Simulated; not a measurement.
Results of a calculation; reference values are marked as such.
I, 53 electrons, occupied as [Kr] 4d10 5s1 5p5 5d1 (not the ground configuration).

Code: a radial shooting solver on a logarithmic mesh with Libxc functionals. Model: scalar-relativistic Kohn-Sham, r2SCAN, spin-unpolarised, spherical densities, finite nucleus; meta-GGA in the generalised Kohn-Sham scheme; Fermi nuclear charge, rms radius 4.75 fm.

Energy parts (eV):
| part | energy |
|---|---|
| total | -193645.680 |
| kinetic | 203258.285 |
| electron-nucleus | -468198.458 |
| Hartree | 76228.002 |
| exchange-correlation | -4933.509 |

Orbitals (lengths in bohr, moments of r in powers of bohr; <r^-3> diverges for s and p1/2; r(90%) holds 90 % of the orbital's charge):
| orbital | occ. | eigenvalue (eV) | r(90%) | <r> | <1/r> | <r^-3> |
|---|---|---|---|---|---|---|
| 1s | 2 | -33048.36 | 0.0490 | 0.02723 | 56.83 | - |
| 2s | 2 | -5128.728 | 0.181 | 0.1171 | 13.04 | - |
| 2p | 6 | -4600.807 | 0.167 | 0.1025 | 12.46 | 5773 |
| 3s | 2 | -1047.207 | 0.460 | 0.3134 | 4.683 | - |
| 3p | 6 | -875.0026 | 0.467 | 0.3117 | 4.445 | 1108 |
| 3d | 10 | -617.5148 | 0.453 | 0.2886 | 4.199 | 151.9 |
| 4s | 2 | -191.6603 | 1.07 | 0.7408 | 1.879 | - |
| 4p | 6 | -137.4097 | 1.16 | 0.7920 | 1.723 | 213.2 |
| 4d | 10 | -57.9492 | 1.40 | 0.9181 | 1.443 | 22.33 |
| 5s | 1 | -23.1188 | 2.81 | 1.933 | 0.6732 | - |
| 5p | 5 | -11.8763 | 3.44 | 2.324 | 0.5530 | 22.14 |
| 5d | 1 | -0.5587 | 13.0 | 7.553 | 0.1878 | 0.2955 |

The highest occupied level is 5d at -0.559 eV. Summed over all electrons, <r^2> = 125.3 bohr^2, which gives a Langevin (diamagnetic) susceptibility term of -99.2 x 10^-6 cm^3/mol. The electron density at the nucleus is 2.568e+05 e/bohr^3 (large components only).

Time and hardware: the calculation behind this took 0.12 s of wall time on one thread (processor not recorded).
